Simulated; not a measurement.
Input file:

```yaml
crystal:
  periodic: [false, false, false]
  atoms:
    - { symbol: Si, position_ang: [-0.3463, -0.7006, -0.6938] }
    - { symbol: "N", position_ang: [1.0898, 0.159, 0.6121] }
    - { symbol: F, position_ang: [0.8681, -1.5458, -1.3292] }
    - { symbol: F, position_ang: [-0.9712, -1.5102, 0.5382] }
    - { symbol: H, position_ang: [-1.3017, -0.8223, -1.7704] }
    - { symbol: H, position_ang: [0.4157, 1.3121, 0.5829] }
    - { symbol: S, position_ang: [-1.0591, 1.6985, -0.3631] }
    - { symbol: H, position_ang: [2.0193, 0.2668, 0.2298] }
    - { symbol: H, position_ang: [1.1362, -0.2386, 1.5413] }
    - { symbol: H, position_ang: [-1.8509, 1.381, 0.6523] }
basis:
  gaussian: { orbitals: def2-SVP }
hamiltonian:
  xc: pbe
relax:
  f_tol: 0.15
  max_steps: 25
  restrain:
    - { distance: [0, 6], at: 3.46, k: 30.0 }
    - { distance: [5, 1], at: 2.32, k: 30.0 }
    - { distance: [0, 1], at: 1.82, k: 30.0 }
    - { distance: [5, 6], at: 1.36, k: 30.0 }
```

Launched with:

```bash
$ dft run input.yaml --threads 2 --pin off --max-ram 3072MiB --backend cpu --events-out ev --progress --plain --runs-dir out
```

Hardware: 2 threads of Intel(R) Xeon(R) 6975P-C (Granite Rapids), on a shared host.

Question: Roughly how long does this run take, and how much memory?

Answer: 16 s, with a peak of 0.17 GiB, for 15 ionic steps.
